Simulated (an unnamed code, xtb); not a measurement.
One start relaxed at several levels (xtb for GFN2-xTB, else the unnamed code in def2-TZVP; the unnamed code runs restricted): C2H10OSi2 (intended: SMILES COC[SiH2][SiH3]), all coordinates scaled by 1.40.

```xyz
15

C      0.0849     2.0740    -2.8618
O     -0.6085     1.1052    -1.2888
C      0.7581     1.1170     0.1351
Si    -0.1610    -0.2009     2.1957
Si    -0.7275    -3.1620     1.3675
H      0.3925     3.5623    -2.5183
H      1.3512     1.3754    -3.4412
H     -1.0044     2.0635    -3.9688
H      1.0676     2.5704     0.6029
H      2.0662     0.4104    -0.3316
H     -1.9045     0.6762     2.8502
H      1.2362    -0.1696     3.7068
H      1.0196    -4.0310     0.7119
H     -2.1188    -3.1890    -0.1493
H     -1.4516    -4.2019     2.9898
```
Charge 0, spin multiplicity 1.

Bonds are judged by distance (1.2 times the sum of covalent radii, 1.32 for bridging hydrogen, 1.5 where pieces are held stiffly; atoms across a flat four-ring of two O, N, S or halogen bridges, and doubly bridged s-block atoms, are not joined).

| level | first stationary point | lowering from it (kcal/mol) | final structure | point group | C–O bonds (Å) | C–Si bonds (Å) | Si–Si bonds (Å) | lowest mode (cm⁻¹) | rough cost (core-s, shared machine) |
|---|---|---|---|---|---|---|---|---|---|
| GFN2-xTB | minimum | 0.0 | same bonds | C1 | 1.401 to 1.416 | 1.909 | 2.309 | 34 | - |
| PBE | minimum | 0.0 | same bonds | C1 | 1.420 to 1.424 | 1.907 | 2.349 | 48 | 700 |
| PBE0 | minimum | 0.0 | same bonds | C1 | ___ | ___ | ___ | 49 | 1000 |

Q: Estimate the withheld PBE0 entries.

A: 
- PBE0, C–O bonds (Å): 1.403 to 1.408
- PBE0, C–Si bonds (Å): 1.896
- PBE0, Si–Si bonds (Å): 2.341

PBE: Another start of this set ends 8.87 kcal/mol lower at this level (C[C@@H](O)[SiH2][SiH3]; C1).
